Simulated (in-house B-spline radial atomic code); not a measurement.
Whole-atom quantities along the 21-electron series, configuration [Ar] 3d3. Computed with an all-electron radial atomic-structure program (B-spline basis): non-relativistic Hartree-Fock, average of the configuration, point nuclei.

This level leaves out relativity, spin-orbit splitting included, which matters for heavy ions.

```
  ion    Z  E/Z² (Eh)  Σ<r²> (bohr²)  n(0)/Z³ (bohr⁻³)  Lamb diamagnetic shielding (ppm)  repulsion over attraction
Tl60+   81    -2.3394         0.4208           0.71693                            7098.2                   0.052278
Pb61+   82    -2.3426        0.40921           0.71719                           7190.91                   0.051671
Bi62+   83    -2.3456        0.39809           0.71745                           7283.61                   0.051078
Po63+   84          ?              ?                 ?                                 ?                          ?
At64+   85    -2.3516        0.37716           0.71794                           7469.01                   0.049932
Rn65+   86    -2.3545        0.36731           0.71818                           7561.72                   0.049378
Fr66+   87    -2.3573        0.35785           0.71842                           7654.42                   0.048836
Ra67+   88      -2.36        0.34875           0.71865                           7747.12                   0.048305
Ac68+   89    -2.3627        0.33999           0.71887                           7839.82                   0.047786
Th69+   90    -2.3654        0.33155           0.71909                           7932.52                   0.047278
Pa70+   91          ?              ?                 ?                                 ?                          ?
 U71+   92    -2.3705         0.3156           0.71951                           8117.92                   0.046294
Np72+   93    -2.3729        0.30806           0.71972                           8210.62                   0.045816
Pu73+   94    -2.3754        0.30078           0.71992                           8303.33                   0.045349
Am74+   95    -2.3777        0.29376           0.72012                           8396.03                   0.044891
Cm75+   96          ?              ?                 ?                                 ?                          ?
Bk76+   97    -2.3823        0.28043           0.72051                           8581.43                   0.044002
Cf77+   98    -2.3846        0.27411           0.72069                           8674.13                    0.04357
Es78+   99    -2.3868        0.26799           0.72088                           8766.83                   0.043147
Fm79+  100    -2.3889        0.26208           0.72106                           8859.53                   0.042732
```

Q: Fill in the row of Po63+.

A: E/Z² (Eh): -2.3486; Σ<r²> (bohr²): 0.38741; n(0)/Z³ (bohr⁻³): 0.7177; Lamb diamagnetic shielding (ppm): 7376.31; repulsion over attraction: 0.050499.

Q: Fill in the row of Pa70+.

A: E/Z² (Eh): -2.3679; Σ<r²> (bohr²): 0.32343; n(0)/Z³ (bohr⁻³): 0.7193; Lamb diamagnetic shielding (ppm): 8025.22; repulsion over attraction: 0.046781.

Q: Fill in the row of Cm75+.

A: E/Z² (Eh): -2.3801; Σ<r²> (bohr²): 0.28698; n(0)/Z³ (bohr⁻³): 0.72032; Lamb diamagnetic shielding (ppm): 8488.73; repulsion over attraction: 0.044442.

Q: With what power of Z does the column «Σ<r²> (bohr²)» change over this range?

A: A fit of the logarithm of its size against log Z from Z = 81 to 100 has slope -2.25. Unscreened non-relativistic hydrogenic orbitals would give -2.

Cost: 20 timed runs behind this took 0.03 to 0.11 s of wall time each (median 0.05 s), on one thread (processor not recorded).
